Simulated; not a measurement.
Reactions of `BC([SiH3])[SiH2]Cl`.

Isolated molecules relaxed with PBE0-D4/def2-TZVP; ΔE leaves out vibrations. CBS: MP2 limit from def2 TZ/QZ plus the TZ coupled-cluster correction, frozen cores. This one scheme is used for every species. DFT in def2-TZVPP. Each species was taken in one conformer, which may not be the lowest.

```csv
reaction,CCSD(T)/CBS(def2) (eV)
`BC([SiH3])[SiH2]Cl` + `O[Si](Cl)(Cl)Cl` → `[SiH3]O[Si](Cl)(Cl)Cl` + `BC[SiH2]Cl`,-0.91
`BC([SiH3])[SiH2]Cl` + `CNCF` → `BN(C)CF` + `[SiH3]C[SiH2]Cl`,?
`BC([SiH3])[SiH2]Cl` + `B[SiH2]O` → `BO[SiH2]B` + `[SiH3]C[SiH2]Cl`,?
`BC([SiH3])[SiH2]Cl` + `[SiH3]S` → `BC([SiH3])S[SiH3]` + `[SiH3]Cl`,0.84
`BC([SiH3])[SiH2]Cl` + `N[SiH2]F` → `BN[SiH2]F` + `[SiH3]C[SiH2]Cl`,-1.05
`BC([SiH3])[SiH2]Cl` + `[SiH3]N[SiH2]Cl` → `BN([SiH3])[SiH2]Cl` + `[SiH3]C[SiH2]Cl`,-0.94
`BC([SiH3])[SiH2]Cl` + `CCS` → `CCS[SiH2]Cl` + `BC[SiH3]`,?
`BC([SiH3])[SiH2]Cl` + `C#CC=C` → `C#CC(=C)[SiH3]` + `BC[SiH2]Cl`,0.17
`BC([SiH3])[SiH2]Cl` + CH₃NH₂ → `CN[SiH2]Cl` + `BC[SiH3]`,-0.47
```

(1) Fill in the missing values. (An estimate is asked.)

Largest T1 diagnostic: 0.013, for `BO[SiH2]B`.

## Answers

(1) The program gave: `BC([SiH3])[SiH2]Cl` + `CNCF` → `BN(C)CF` + `[SiH3]C[SiH2]Cl`: -1.19 eV; `BC([SiH3])[SiH2]Cl` + `B[SiH2]O` → `BO[SiH2]B` + `[SiH3]C[SiH2]Cl`: -1.15 eV; `BC([SiH3])[SiH2]Cl` + `CCS` → `CCS[SiH2]Cl` + `BC[SiH3]`: -0.43 eV.

Wall times of runs on species here (5 to 14 atoms): PBE0-D4/def2-TZVPP single point (23 runs), 0.9 to 6.5 s each on 2 to 4 threads, plus one NVIDIA H100 GPU for one of the runs; PBE0-D4/def2-TZVP vibrational analysis (17 runs), 13 s to 3.5 min each on 2 to 4 threads. They ran on various AMD EPYC, Arm Neoverse and Intel Xeon processors (where recorded). Some hosts and some GPUs were shared, so the times are rough. The program was a development build.
